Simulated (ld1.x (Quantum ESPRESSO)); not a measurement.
**Pseudopotential generation for radon (Rn): PAW, PBE, scalar-relativistic.**

The input file (ld1.x (Quantum ESPRESSO) 7.5):

```
&input
   title='Rn', zed=86., rel=1, dft='PBE', iswitch=3,
   config='[Xe] 4f14 5d10 6s2 6p5.5',
   nld=3, rlderiv=2.20, eminld=-17.0, emaxld=5.0, deld=0.04
 /
 &inputp
   pseudotype=3, lpaw=.true., tm=.true., lloc=-2, rcloc=1.00,
   nlcc=.false.,
   which_augfun='BESSEL', rmatch_augfun=1.25,
   file_pseudopw='Rn.UPF', file_wfcaegen='ae.wfc', file_wfcncgen='nc.wfc', file_beta='beta', file_chi='chi', file_wfcusgen='us.wfc'
 /
6
5S  1  0   2.00   0.00  1.10  1.45  0.0
6S  2  0   2.00   0.00  1.10  1.45  0.0
5P  2  1   6.00   0.00  1.10  1.15  0.0
6P  3  1   5.50   0.00  1.10  1.15  0.0
5D  3  2  10.00   0.00  1.65  2.00  0.0
5D  3  2   0.00  -3.45  1.65  2.00  0.0
 &test
   configts(1)='5s2 5p6 5d10 6s2 6p5.5'
 /
```

Command:

```bash
ld1.x < Rn.in > Rn.out
```

Resulting log (shortened: banner, matrices, multipoles, cross overlaps and the repeated all-electron block are left out):

```
Program LD1 v.7.5
     --------------------------- All-electron run ----------------------------

     Rn
     scalar relativistic calculation

     atomic number is 86.00
     dft =PBE   lsd =0 sic =0 latt =0  beta=0.20 tr2=1.0E-14
     Exchange-correlation= PBE
                           (   1   4   3   4   0   0   0)
     mesh =1285 r(mesh) =  99.05277 a.u. xmin = -7.00 dx = 0.01250
     1 Ry =  13.60569312 eV, c = 137.03599908

     n l     nl                  e(Ry)          e(Ha)          e(eV)
     1 0     1S 1( 2.00)     -7251.1848     -3625.5924    -98657.3949
     2 0     2S 1( 2.00)     -1320.6649      -660.3325    -17968.5616
     2 1     2P 1( 6.00)     -1119.3785      -559.6893    -15229.9205
     3 0     3S 1( 2.00)      -324.1460      -162.0730     -4410.2307
     3 1     3P 1( 6.00)      -267.2566      -133.6283     -3636.2118
     4 0     4S 1( 2.00)       -77.5336       -38.7668     -1054.8979
     4 1     4P 1( 6.00)       -58.9162       -29.4581      -801.5953
     3 2     3D 1(10.00)      -212.8937      -106.4468     -2896.5661
     5 0     5S 1( 2.00)       -15.1554        -7.5777      -206.1992
     5 1     5P 1( 6.00)        -9.7261        -4.8631      -132.3309
     4 2     4D 1(10.00)       -38.5054       -19.2527      -523.8923
     4 3     4F 1(14.00)       -16.2602        -8.1301      -221.2309
     5 2     5D 1(10.00)        -3.7338        -1.8669       -50.8010
     6 0     6S 1( 2.00)        -1.9263        -0.9631       -26.2081
     6 1     6P 1( 5.50)        -0.8613        -0.4307       -11.7191

     final scf error:  1.8E-15 reached in  26 iterations

     Etot =  -47112.846796 Ry,  -23556.423398 Ha, -641002.935661 eV

     Ekin =   54072.738185 Ry,   27036.369093 Ha,  735697.082068 eV
     Encl = -118222.291216 Ry,  -59111.145608 Ha,-1608496.214579 eV
     Eh   =   17875.550554 Ry,    8937.775277 Ha,  243209.255239 eV
     Exc  =    -838.844319 Ry,    -419.422160 Ha,  -11413.058388 eV

     normalization and overlap integrals

     s(1S/1S) =  1.000000  <r> =   0.0150  <r2> =    0.0003  r(max) =   0.0092
     s(2S/2S) =  1.000000  <r> =   0.0632  <r2> =    0.0047  r(max) =   0.0534
     s(2P/2P) =  1.000000  <r> =   0.0580  <r2> =    0.0041  r(max) =   0.0449
     s(3S/3S) =  1.000000  <r> =   0.1631  <r2> =    0.0304  r(max) =   0.1508
     s(3P/3P) =  1.000000  <r> =   0.1660  <r2> =    0.0320  r(max) =   0.1527
     s(4S/4S) =  1.000000  <r> =   0.3565  <r2> =    0.1434  r(max) =   0.3356
     s(4P/4P) =  1.000000  <r> =   0.3817  <r2> =    0.1654  r(max) =   0.3572
     s(3D/3D) =  1.000000  <r> =   0.1506  <r2> =    0.0265  r(max) =   0.1235
     s(5S/5S) =  1.000000  <r> =   0.7687  <r2> =    0.6608  r(max) =   0.7194
     s(5P/5P) =  1.000000  <r> =   0.8706  <r2> =    0.8520  r(max) =   0.8051
     s(4D/4D) =  1.000000  <r> =   0.3987  <r2> =    0.1832  r(max) =   0.3617
     s(4F/4F) =  1.000000  <r> =   0.4071  <r2> =    0.1963  r(max) =   0.3192
     s(5D/5D) =  1.000000  <r> =   1.0759  <r2> =    1.3253  r(max) =   0.9353
     s(6S/6S) =  1.000000  <r> =   1.8504  <r2> =    3.8479  r(max) =   1.6416
     s(6P/6P) =  1.000000  <r> =   2.4090  <r2> =    6.6093  r(max) =   2.0558

     ------------------------ End of All-electron run ------------------------

     --------------------- Generating PAW atomic setup --------------------

      Generating local potential from pseudized AE potential:
      Matching radius rcloc =   1.0000
      Enforcing V''(0)=0 (lloc=-2)

      Local pseudo, rcloc= 0.996 Estimated cut-off energy=    31.57 Ry

      Computing core charge for PAW:

       r > 0.61 : true rho core
       r < 0.61 : rho core = a sin(br)/r    a=  90.08  b=   4.40

      Integrated core pseudo-charge :  16.16
      Wfc-us  5S rcutus= 1.449  Estimated cut-off energy=    28.05 Ry
      Wfc-us  6S rcutus= 1.449  Estimated cut-off energy=    57.12 Ry
      Wfc-us  5P rcutus= 1.157  Estimated cut-off energy=    62.57 Ry
      Wfc-us  6P rcutus= 1.157  Estimated cut-off energy=   107.00 Ry
      Wfc-us  5D rcutus= 2.005  Estimated cut-off energy=    31.01 Ry
      Wfc-us  5D rcutus= 2.005  Estimated cut-off energy=    39.78 Ry

     Required augmentation: BESSEL   radius:    1.250000
     Suggested rho cutoff for augmentation:  62.28 Ry

     Estimated PAW energy =-1362.248391 Ryd

     ------------------- End of pseudopotential generation -------------------

     Computing logarithmic derivative in   2.20212
     Computing logarithmic derivative in   2.20212
     Computing the partial wave expansion
     R is outside the sphere for l=    0 j= 0.00
     R is outside the sphere for l=    0 j= 0.00
     R is outside the sphere for l=    1 j= 0.00
     R is outside the sphere for l=    1 j= 0.00
     R is outside the sphere for l=    2 j= 0.00
     R is outside the sphere for l=    2 j= 0.00

     ---------------------- Testing the pseudopotential ----------------------

     Rn
     scalar relativistic calculation

     atomic number is 86.00   valence charge is 26.00
     dft = SLA  PW   PBX  PBC   lsd =0 sic =0 latt =0  beta=0.20 tr2=1.0E-14
     mesh =1285 r(mesh) =  99.05277 xmin = -7.00 dx = 0.01250

     n l     nl             e AE (Ry)        e PS (Ry)    De AE-PS (Ry)
     1 0     5S   1( 2.00)      -15.15536      -15.15771        0.00235
     2 1     5P   1( 6.00)       -9.72614       -9.72686        0.00072
     3 2     5D   1(10.00)       -3.73381       -3.73457        0.00076
     2 0     6S   1( 2.00)       -1.92626       -1.92800        0.00174
     3 1     6P   1( 5.50)       -0.86134       -0.86129       -0.00005

     eps = 2.5E-15  iter = 15

     Etot =  -47112.846796 Ry,  -23556.423398 Ha, -641002.935661 eV
     Etotps = -1362.248253 Ry,    -681.124127 Ha,  -18534.331691 eV

     Ekin =     895.831290 Ry,     447.915645 Ha,   12188.405626 eV
     Encl =   -1877.165185 Ry,    -938.582593 Ha,  -25540.133452 eV
     Ehrt =     457.925382 Ry,     228.962691 Ha,    6230.392225 eV
     Ecxc =    -838.839741 Ry,    -419.419870 Ha,  -11412.996090 eV

     ---------------------- End of pseudopotential test ----------------------
```

Note: ghost state, extra bound levels that the all-electron valence spectrum of the same l lacks: d at -62.9 eV (p not tested). A true bound ghost makes a file unfit for plane-wave use. Its overlap operator is not positive definite in a basis up to 400 Ry (lowest eigenvalue p -0.60), so the file is unfit for use: the generalised eigenproblem breaks down once the basis is large enough, and its test numbers describe a broken file.

Generation and configuration tests took about 5.4 s on one core of a shared server CPU.

Transferability test of the new file with ld1.x, input:

```
&input
   title='Rn', zed=86., rel=1, dft='PBE', iswitch=2,
   config='[Xe] 4f14 5d10 6s2 6p5.5'
 /
 &test
   file_pseudo='Rn.UPF', nconf=8,
   configts(1)='5s2 5p6 5d10 6s2 6p5.5',
   configts(2)='5s2 5p6 5d10 6s2 6p6',
   configts(3)='5s2 5p6 5d10 6s2 6p5',
   configts(4)='5s2 5p6 5d10 6s2 6p4',
   configts(5)='5s2 5p6 5d10 6s2 6p3',
   configts(6)='5s2 5p6 5d10 6s2 6p2',
   configts(7)='5s2 5p5 5d10 6s2 6p6',
   configts(8)='5s2 5p6 5d10 6s1 6p6'
 /
```

```bash
ld1.x < Rn.test.in > Rn.test.out
```

Pseudopotential blocks of its output, shortened (energy terms left out; the distinct warnings before each block abridged to one line each):

```
     ---------------------- Testing the pseudopotential ----------------------

     n l     nl             e AE (Ry)        e PS (Ry)    De AE-PS (Ry)
     1 0     5S   1( 2.00)      -15.15536      -15.15771        0.00235
     2 1     5P   1( 6.00)       -9.72614       -9.72686        0.00072
     3 2     5D   1(10.00)       -3.73381       -3.73457        0.00076
     2 0     6S   1( 2.00)       -1.92626       -1.92800        0.00174
     3 1     6P   1( 5.50)       -0.86134       -0.86129       -0.00005

     eps = 2.5E-15  iter = 15

     Etot =  -47112.846796 Ry,  -23556.423398 Ha, -641002.935660 eV
     Etotps = -1362.248253 Ry,    -681.124127 Ha,  -18534.331691 eV

     ---------------------- End of pseudopotential test ----------------------

          ---------------------- Testing the pseudopotential ----------------------

     n l     nl             e AE (Ry)        e PS (Ry)    De AE-PS (Ry)
     1 0     5S   1( 2.00)      -14.82066      -14.82219        0.00153
     2 1     5P   1( 6.00)       -9.39169       -9.39314        0.00145
     3 2     5D   1(10.00)       -3.40048       -3.40227        0.00179
     2 0     6S   1( 2.00)       -1.60805       -1.60819        0.00014
     3 1     6P   1( 6.00)       -0.56705       -0.56713        0.00009

     eps = 4.4E-15  iter = 17

     Etot =  -47113.202978 Ry,  -23556.601489 Ha, -641007.781761 eV
     Etotps = -1362.604557 Ry,    -681.302278 Ha,  -18539.179448 eV
     dEtot_ae =      -0.356182 Ry
     dEtot_ps =      -0.356304 Ry,   Delta E=       0.000122 Ry

     ---------------------- End of pseudopotential test ----------------------

          ---------------------- Testing the pseudopotential ----------------------

     n l     nl             e AE (Ry)        e PS (Ry)    De AE-PS (Ry)
     1 0     5S   1( 2.00)      -15.51277      -15.51600        0.00323
     2 1     5P   1( 6.00)      -10.08314      -10.08298       -0.00016
     3 2     5D   1(10.00)       -4.08913       -4.08864       -0.00049
     2 0     6S   1( 2.00)       -2.26241       -2.26599        0.00358
     3 1     6P   1( 5.00)       -1.17196       -1.17170       -0.00026

     eps = 4.0E-15  iter = 20

     Etot =  -47112.339363 Ry,  -23556.169681 Ha, -640996.031674 eV
     Etotps = -1361.740710 Ry,    -680.870355 Ha,  -18527.426208 eV
     dEtot_ae =       0.507434 Ry
     dEtot_ps =       0.507544 Ry,   Delta E=      -0.000110 Ry

     ---------------------- End of pseudopotential test ----------------------

          ---------------------- Testing the pseudopotential ----------------------

     n l     nl             e AE (Ry)        e PS (Ry)    De AE-PS (Ry)
     1 0     5S   1( 2.00)      -16.28613      -16.29131        0.00518  !
     2 1     5P   1( 6.00)      -10.85515      -10.85291       -0.00224
     3 2     5D   1(10.00)       -4.85594       -4.85245       -0.00349
     2 0     6S   1( 2.00)       -2.97917       -2.98717        0.00799  !
     3 1     6P   1( 4.00)       -1.83411       -1.83320       -0.00091

     eps = 6.7E-15  iter = 20

     Etot =  -47110.841287 Ry,  -23555.420644 Ha, -640975.649324 eV
     Etotps = -1360.242611 Ry,    -680.121305 Ha,  -18507.043535 eV
     dEtot_ae =       2.005509 Ry
     dEtot_ps =       2.005642 Ry,   Delta E=      -0.000134 Ry

     ---------------------- End of pseudopotential test ----------------------

          Warning: convergence not achieved
     Warning: n=1, l=0 expected 0 nodes, found 1
     Warning: n=3, l=2 expected 0 nodes, found 1
     ---------------------- Testing the pseudopotential ----------------------

     n l     nl             e AE (Ry)        e PS (Ry)    De AE-PS (Ry)
     1 0     5S   1( 2.00)      -17.12693      -16.31922       -0.80771  !
     2 1     5P   1( 6.00)      -11.69377      -11.30118       -0.39259  !
     3 2     5D   1(10.00)       -5.68669       -6.96110        1.27441  !
     2 0     6S   1( 2.00)       -3.74482       -3.05676       -0.68805  !
     3 1     6P   1( 3.00)       -2.54157       -2.54929        0.00772  !

     eps = 1.1E-02  iter =201

     Etot =  -47108.658010 Ry,  -23554.329005 Ha, -640945.944313 eV
     Etotps = -1372.779584 Ry,    -686.389792 Ha,  -18677.617739 eV
     dEtot_ae =       4.188787 Ry
     dEtot_ps =     -10.531330 Ry,   Delta E=      14.720117 Ry

     ---------------------- End of pseudopotential test ----------------------

          BEWARE! Errors in PS-KS equations
     Warning: n=2, l=0 expected 1 nodes, found 2
     Warning: n=2, l=1 expected 0 nodes, found 2
     Warning: n=3, l=1 expected 1 nodes, found 2
     ---------------------- Testing the pseudopotential ----------------------

     n l     nl             e AE (Ry)        e PS (Ry)    De AE-PS (Ry)
     1 0     5S   1( 2.00)      -18.02645      -14.33405       -3.69240  !
     2 1     5P   1( 6.00)      -12.59018       -8.83120       -3.75898  !
     3 2     5D   1(10.00)       -6.57232       -6.52852       -0.04380  !
     2 0     6S   1( 2.00)       -4.55063       -1.62541       -2.92522  !
     3 1     6P   1( 2.00)       -3.28650       -1.20502       -2.08148  !

     eps = 1.5E-16  iter = 23

     Etot =  -47105.748389 Ry,  -23552.874195 Ha, -640906.356915 eV
     Etotps =  -932.399730 Ry,    -466.199865 Ha,  -12685.944597 eV
     dEtot_ae =       7.098407 Ry
     dEtot_ps =     429.848523 Ry,   Delta E=    -422.750116 Ry

     ---------------------- End of pseudopotential test ----------------------

          ---------------------- Testing the pseudopotential ----------------------

     n l     nl             e AE (Ry)        e PS (Ry)    De AE-PS (Ry)
     1 0     5S   1( 2.00)      -16.10257      -16.09108       -0.01149  !
     2 1     5P   1( 5.00)      -10.61895      -10.61878       -0.00017
     3 2     5D   1(10.00)       -4.52457       -4.50480       -0.01977  !
     2 0     6S   1( 2.00)       -2.43289       -2.40701       -0.02588  !
     3 1     6P   1( 6.00)       -1.26909       -1.26783       -0.00126

     eps = 2.2E-15  iter = 29

     Etot =  -47103.219859 Ry,  -23551.609929 Ha, -640871.954504 eV
     Etotps = -1352.607663 Ry,    -676.303832 Ha,  -18403.164785 eV
     dEtot_ae =       9.626937 Ry
     dEtot_ps =       9.640590 Ry,   Delta E=      -0.013652 Ry

     ---------------------- End of pseudopotential test ----------------------

          ---------------------- Testing the pseudopotential ----------------------

     n l     nl             e AE (Ry)        e PS (Ry)    De AE-PS (Ry)
     1 0     5S   1( 2.00)      -15.64014      -15.54447       -0.09567  !
     2 1     5P   1( 6.00)      -10.20838      -10.18905       -0.01933  !
     3 2     5D   1(10.00)       -4.20526       -4.19319       -0.01207  !
     2 0     6S   1( 1.00)       -2.33406       -2.25402       -0.08004  !
     3 1     6P   1( 6.00)       -1.22321       -1.22339        0.00019

     eps = 9.8E-15  iter = 23

     Etot =  -47111.238833 Ry,  -23555.619416 Ha, -640981.058205 eV
     Etotps = -1360.678331 Ry,    -680.339166 Ha,  -18512.971812 eV
     dEtot_ae =       1.607963 Ry
     dEtot_ps =       1.569922 Ry,   Delta E=       0.038041 Ry

     ---------------------- End of pseudopotential test ----------------------
```
